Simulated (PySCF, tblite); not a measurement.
Isomers of C5H9OPSi, one GFN2-xTB conformer each. Single-point energies are computed at PBE0/pcSseg-1 (PySCF, gas phase, no added dispersion term), electronic only.

```csv
SMILES,GFN2-xTB relative energy (kJ/mol)
P[SiH2]Cc1ccco1,4.9
C#C[C@@H]1CCO[Si@H]1P,39.4
C=CO[Si@@H](P)C#CC,98.9
C#C[C@@H]1CCO[Si@@H]1P,40.1
CP([SiH3])c1ccco1,0.0
```

Conformers: `[PH2:1][SiH2:2][CH2:3][c:4]1[cH:5][cH:6][cH:7][o:8]1` with H–P1–Si2–C3 -93° and 175°, P1–Si2–C3–C4 44°, Si2–C3–C4–C5 121°; `[CH:1]#[C:2][C@@H:3]1[CH2:4][CH2:5][O:6][Si@H:7]1[PH2:8]` with O6–Si7–P8–H -169° and -76°, C2–C3–C4–C5 -84°, C3–C4–C5–O6 -44°, C4–C5–O6–Si7 34°, C5–O6–Si7–P8 -127°; `[CH2:1]=[CH:2][O:3][Si@@H:4]([PH2:5])[C:6]#[C:7][CH3:8]` with C1–C2–O3–Si4 -172°, C2–O3–Si4–P5 -171°, O3–Si4–P5–H 178° and -90°; `[CH:1]#[C:2][C@@H:3]1[CH2:4][CH2:5][O:6][Si@@H:7]1[PH2:8]` with O6–Si7–P8–H -178° and 89°, C2–C3–C4–C5 -155°, C3–C4–C5–O6 43°, C4–C5–O6–Si7 -31°, C5–O6–Si7–P8 125°; `[CH3:1][P:2]([SiH3:3])[c:4]1[cH:5][cH:6][cH:7][o:8]1` with C1–P2–C4–C5 24°.

Q: What does PBE0/pcSseg-1 give for the same structures?

A: 
```tsv
SMILES	PBE0/pcSseg-1 E (Eh)	PBE0/pcSseg-1 (kJ/mol)	GFN2-xTB (kJ/mol)	point group
P[SiH2]Cc1ccco1	-901.37001	0.0	4.9	C1
CP([SiH3])c1ccco1	-901.36569	11.3	0.0	C1
C#C[C@@H]1CCO[Si@@H]1P	-901.35533	38.5	40.1	C1
C#C[C@@H]1CCO[Si@H]1P	-901.35510	39.1	39.4	C1
C=CO[Si@@H](P)C#CC	-901.34908	54.9	98.9	C1
```

GFN2-xTB puts CP([SiH3])c1ccco1 lowest instead; measured from each level's own lowest isomer, the values differ by up to 44.0 kJ/mol (C=CO[Si@@H](P)C#CC: 98.9 against 54.9). As drawn, the lowest has an aromatic ring, which the highest lacks; the highest has a C≡C bond, an Si–O bond and a C=C bond outside aromatic rings, which the lowest lacks. Neighbours about 10 kJ/mol apart or less (C#C[C@@H]1CCO[Si@@H]1P and C#C[C@@H]1CCO[Si@H]1P) can change places with a better method, another conformer or zero-point energy. C#C[C@@H]1CCO[Si@@H]1P and C#C[C@@H]1CCO[Si@H]1P are stereoisomers, 0.6 kJ/mol apart in the conformers taken.

Q: Which frontier levels, dipoles and rotational constants go with these structures?

A: 
```tsv
SMILES	HOMO (eV, PBE0/pcSseg-1)	LUMO (eV)	dipole (D)	A, B, C (MHz)
P[SiH2]Cc1ccco1	-6.35	0.10	1.38	2551, 1068, 811.2
CP([SiH3])c1ccco1	-6.01	-0.09	1.63	2493, 1045, 832.6
C#C[C@@H]1CCO[Si@@H]1P	-7.33	0.28	1.32	1576, 1487, 873.7
C#C[C@@H]1CCO[Si@H]1P	-7.30	0.17	0.73	2304, 999.4, 829.4
C=CO[Si@@H](P)C#CC	-6.87	-0.38	2.81	1316, 909.5, 573.8
```

Q: What happens when harmonic zero-point energies from GFN2-xTB frequencies are added?

A: 
```csv
SMILES,ZPE (kJ/mol),electronic (kJ/mol),with ZPE (kJ/mol)
P[SiH2]Cc1ccco1,316.0,0.0,0.0
CP([SiH3])c1ccco1,316.0,11.3,11.3
C#C[C@@H]1CCO[Si@@H]1P,320.7,38.5,43.2
C#C[C@@H]1CCO[Si@H]1P,321.2,39.1,44.3
C=CO[Si@@H](P)C#CC,310.5,54.9,49.4
```

The zero-point energies span 10.7 kJ/mol. The order is unchanged.

Wall time of the runs with 17 atoms in the input: PBE0/pcSseg-1 NMR shielding in PySCF (5 runs), 26 to 80 s each. They ran on one thread of Arm Neoverse N1 or Arm Neoverse V2. The times give a sense of scale. The hosts were shared, so the times are rough.
